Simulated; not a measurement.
# What each rung costs, and what it gives

Saddle point of CH$_{6}$O$_{3}$Si, closed shell (CH₆O₃Si ([CH3][Si]([OH])([OH])[OH]) → SiH₂O₃ ([O][Si]([OH])[OH]) + CH₄; bonds formed: C2–H4; bonds broken: Si1–C2, O3–H4), PBE0-D4/def2-TZVP structure:

```xyz
11
angstrom
Si -0.4959 -0.6401 0.1121
C 0.8477 0.8295 -0.6383
O 0.1135 -1.7251 -0.8181
H 0.7478 -0.4475 -0.9574
O -1.9196 0.0850 -0.1510
O -0.3028 -0.6723 1.7307
H 0.9519 1.2649 0.3587
H 0.2524 1.4734 -1.2812
H 1.8679 0.7711 -1.0328
H -2.4043 0.3690 0.6266
H 0.3413 -1.3080 2.0507
```

Barriers are electronic and count from the start structure reached by relaxing down the imaginary mode.

Computed with an electronic-structure code (basis: as named in each row); correlated methods freeze the cores. B3LYP uses VWN-RPA correlation. Extrapolation: Hartree–Fock as exp(−7.88 √X), correlation as X^−2.97.

Times are rough, for one single point on 8 threads of a shared host (Intel Xeon 6975P-C).

The estimate by CCSD(T) at an estimated basis limit (MP2 extrapolated from triple and quadruple zeta, plus CCSD(T) − MP2 in triple zeta) is 2.848 eV.

```
      method       basis  time (s)  barrier (eV)  method less estimate
          HF      STO-3G   under 1         6.628                 3.779
      PBE-D4      STO-3G   under 1         3.940                 1.092
       SPW92    def2-SVP   under 1         2.378                -0.470
    B3LYP-D4       6-31G   under 1         3.586                 0.737
      PBE-D4    def2-SVP   under 1         2.505                -0.343
     PBE0-D4    def2-SVP   under 1         2.808                -0.040
       SPW92  def2-TZVPP   under 1         2.322                -0.526
     BLYP-D4  def2-TZVPP   under 1         2.581                -0.267
      PBE-D4  def2-TZVPP   under 1         2.446                -0.402
     wB97M-V    def2-SVP         1         2.894                 0.045
     PBE0-D4  def2-TZVPP         1         2.716                -0.132
    BHLYP-D4  def2-TZVPP         1         3.090                 0.241
CAM-B3LYP-D4  def2-TZVPP         1         2.865                 0.016
   r2SCAN-D4  def2-TZVPP         1         2.612                -0.236
    B3LYP-D4  def2-TZVPP         1         2.787                -0.061
  r2SCAN0-D4  def2-TZVPP         1         2.807                -0.041
     CCSD(T)    def2-SVP         2         3.004                 0.155
      B2PLYP  def2-TZVPP         2         2.790                -0.059
    PBE-QIDH  def2-TZVPP         2         2.839                -0.009
      B97M-V  def2-TZVPP         2         2.756                -0.092
     wB97X-V  def2-TZVPP         2         2.849                 0.001
     wB97M-V  def2-TZVPP         2         2.808                -0.040
  RPA on PBE  def2-TZVPP         2         2.811                -0.038
         MP2  def2-QZVPP         8         2.746                -0.102
     CCSD(T)  def2-TZVPP        22         2.858                 0.010
```

All methods are single points on the PBE0-D4 structures.

No T1 diagnostic of these runs exceeds 0.015.

Labels in which every atom is bracketed show which atoms are joined, not bond orders.
